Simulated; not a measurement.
Input (PBE0/def2-TZVP):

Input:
```yaml
crystal:
  periodic: [false, false, false]
  atoms:
    - {symbol: Bi, position_ang: [0.00166892, 0.00094253, 0.19241609]}
    - {symbol: F, position_ang: [-1.45671306, -1.09899799, -0.57354187]}
    - {symbol: F, position_ang: [-0.22861908, 1.80233288, -0.59840566]}
    - {symbol: F, position_ang: [1.66994099, -0.71202713, -0.60255645]}
basis:
  gaussian:
    orbitals: def2-TZVP
hamiltonian:
  xc: {name: PBE0}
total_charge: 1
magnetization: {spin_polarized: true, initial_magnetization: 1}
```

Output:

```
Functional definition: PBE0
integrals: 0.05 GiB planned
873 factors; their error is unknown
mean field: 0.67 GiB planned
mean field evaluation 1: about -13958.3695 eV, gradient 7.8e1 eV
mean field evaluation 2: about -13869.7549 eV, gradient 1.8e2 eV
mean field evaluation 4: about -13977.1562 eV, gradient 4.8e0 eV
mean field evaluation 8: about -13977.2368 eV, gradient 1.8e-1 eV
mean field evaluation 16: about -13977.3531 eV, gradient 6.3e-4 eV
mean field -13977.35312045 eV, -513.6582529863 hartree, gradient 2.4e-5 eV, S^2 0.764741; 0 other end points of the search recorded, 0 dependent functions left out
reference -13977.35314032 eV, -513.6582537166 hartree; 25, 24 occupied and 118, 119 virtual orbitals, 873 factors
Total energy: -13977.35314032 eV, -513.6582537166 hartree
```
